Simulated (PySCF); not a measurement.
Cl2Ge, charge +1, doublet, geometry from GFN2-xTB (a state made from the parent by changing its charge; the spin is typed, not shown lowest).

Input for PySCF:
```python
from pyscf import gto, scf, dft, solvent

mol = gto.Mole()
mol.atom = '''
    Ge    0.02808959   -0.03113473    0.53541670
    Cl    1.12695896    1.45231433   -0.48168351
    Cl   -1.17983348   -1.39370778   -0.52615969
'''
mol.basis = '6-31g'
mol.charge = 1
mol.spin = 1
mol.verbose = 4
mol.build()

mf = dft.UKS(mol)
mf.xc = 'pbe0'
mf.kernel()
```

Problem. What does this run give for the HOMO energy, number of basis functions, Mulliken (on the basis functions themselves) charges in atom order, nuclear repulsion energy, total energy, <S^2>?

Solution. 
```json
{
  "HOMO energy": "-14.98 eV",
  "number_of_basis_functions": "53",
  "Mulliken (on the basis functions themselves) charges in atom order": "Ge1 0.92, Cl2 0.04, Cl3 0.04",
  "nuclear_repulsion_energy": "314.8975 Eh",
  "total_energy": "-2996.1110 Eh",
  "<S^2>": "0.756"
}
```

These values belong to the state on which the SCF converged, which isn't shown to be the lowest.
